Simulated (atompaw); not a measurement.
**How hard is this manganese (Mn) PAW (atompaw) potential?**

```
Element                 : manganese (Mn)
Generator               : atompaw 4.2.0.5
Type                    : PAW
Functional              : LDA (PW92)
Relativity              : scalar-relativistic
Frozen core             : [Ne]
Valence charge          : 15
Reference configuration : 3s2 3p6 3d5 4s2 4p0
Partial waves           : 3s (bound): rc 1.55 bohr; 4s (bound): rc 1.55 bohr; 3p (bound): rc 1.45 bohr; 4p (bound, empty): rc 1.50 bohr; 3d (bound): rc 1.55 bohr; 3d channel at 0.7 Ry: rc 1.55 bohr
Local potential         : bessel scheme, radius 1.40 bohr
Core correction         : smooth core density matched at 1.16 bohr
Augmentation charge     : besselshape compensation charge, radius 1.25 bohr; PAW radius 1.55 bohr; waves and projectors: custom polynom2 7 10 vanderbiltortho
```

The pseudo-atom Hamiltonian at the reference potential is diagonalised in spherical Bessel functions j_l(qr) that vanish at 20 bohr, with q² up to the cutoff. All-electron valence levels (Ry): 3s -6.2773, 4s -0.3883, 3p -4.0049, 4p -0.1081, 3d -0.5152.

**Question.** How do the lowest levels (Ry) of each channel move with the cutoff, and are there ghosts?

**Answer.**

```csv
cutoff (Ry),s #1,s #2,p #1,p #2,p #3,d #1,f #1,Σ f·Δε (mRy)
8,-5.8734,-0.3418,-2.3427,-0.0553,0.0591,0.0534,0.1112,13716.3
15,-6.2513,-0.3849,-3.8688,-0.1036,0.0482,-0.3398,0.1112,1751.6
25,-6.2772,-0.3882,-4.0019,-0.1080,0.0474,-0.5090,0.1112,48.8
35,-6.2772,-0.3883,-4.0028,-0.1080,0.0474,-0.5115,0.1112,30.8
50,-6.2773,-0.3883,-4.0033,-0.1080,0.0474,-0.5120,0.1112,24.9
70,-6.2773,-0.3883,-4.0038,-0.1080,0.0474,-0.5129,0.1112,17.9
100,-6.2773,-0.3883,-4.0039,-0.1080,0.0474,-0.5132,0.1112,15.2
140,-6.2773,-0.3883,-4.0041,-0.1080,0.0474,-0.5137,0.1112,11.1
180,-6.2773,-0.3883,-4.0045,-0.1080,0.0474,-0.5144,0.1112,5.8
260,-6.2773,-0.3883,-4.0047,-0.1080,0.0474,-0.5148,0.1112,2.0
400,-6.2773,-0.3883,-4.0049,-0.1080,0.0474,-0.5151,0.1112,0.0
```

Result: no extra level below or beside the all-electron valence levels (s, p, d, f tested); 10 mRy is reached at 160 Ry and 1 mRy at 300 Ry.

The atompaw run behind this took 7.4 s of wall time on one thread (processor not recorded). Launch command: `atompaw < Mn.input > Mn.log`.
